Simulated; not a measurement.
Consider the substitution at a C–C bond: `C[CH2][In]([Cl])[Cl]` + `[NH2][Cd][SH]` → `C[S][Cd][NH2]` + `[CH3][In]([Cl])[Cl]`.

Isolated molecules relaxed with PBE0-D4/def2-TZVP; ΔE leaves out vibrations. CCSD(T)/CBS adds triple-zeta CCSD(T) − MP2 to the extrapolated MP2 energy (def2 sets, frozen cores). DFT in def2-TZVPP. Elements past krypton have def2 core potentials. For Cd, In outer-core shells are correlated without core-valence functions, which leaves a few kJ/mol of doubt a bond. One conformer a species, not always the lowest.

| level | ΔE (kJ/mol) | difference from CCSD(T)/CBS |
| --- | --- | --- |
| BLYP-D4 | 12.3 | -5.3 |
| r2SCAN-D4 | 14.3 | -3.3 |
| r2SCAN0-D4 | 15.3 | -2.3 |
| BHLYP-D4 | 15.7 | -1.9 |
| ωB97X-V | 15.0 | -2.6 |
| ωB97M-V | 15.1 | -2.5 |
| r2SCAN | 14.1 | -3.5 |
| r2SCANh | 14.5 | -3.1 |
| CAM-B3LYP | 15.4 | -2.2 |
| LC-ωPBE | 14.4 | -3.2 |
| RPA@PBE/def2-TZVPP | 18.4 | 0.8 |
| MP2/def2-SVP | 25.0 | 7.4 |
| HF/def2-TZVPP | 15.9 | -1.7 |
| MP2/def2-TZVPP | 16.4 | -1.2 |
| SCS-MP2/def2-QZVPP | 16.0 | -1.6 |
| CCSD/CBS(def2) | 18.5 | 0.9 |
| CCSD(T)/CBS | 17.6 | 0 |

Largest T1 diagnostic among the species: 0.014.

From BLYP to BHLYP (50 % exact exchange), in def2-TZVPP and without D4, ΔE moves by +3.5 kJ/mol. At CCSD(T), def2-SVP lies +8.8 kJ/mol from the extrapolated value and def2-TZVPP +0.3 kJ/mol. Leaving LDA and LC-ωPBE aside and taking each functional with its dispersion term where it has one, the values, not all of them listed here, spread over 4.0 kJ/mol, from revPBE-D4 to B97M-V. LDA lies +5.7 kJ/mol from PBE without D4.

CCSD(T)/CBS has its own doubt, a few kJ/mol and more with outer-core shells, so smaller differences from it don't rank the levels.

Wall-clock times of runs on species here (6 to 10 atoms): revPBE-D4/def2-TZVPP single point (4 runs), 0.9 to 7 s each on 2 to 4 threads; PBE0-D4/def2-TZVP vibrational analysis (4 runs), 31 s to 1.7 min each on 2 to 4 threads, plus one NVIDIA H100 GPU for one of the runs. They ran on various AMD EPYC and Arm Neoverse processors. The hosts and some GPUs were shared, so the times are rough. The program was a development build.
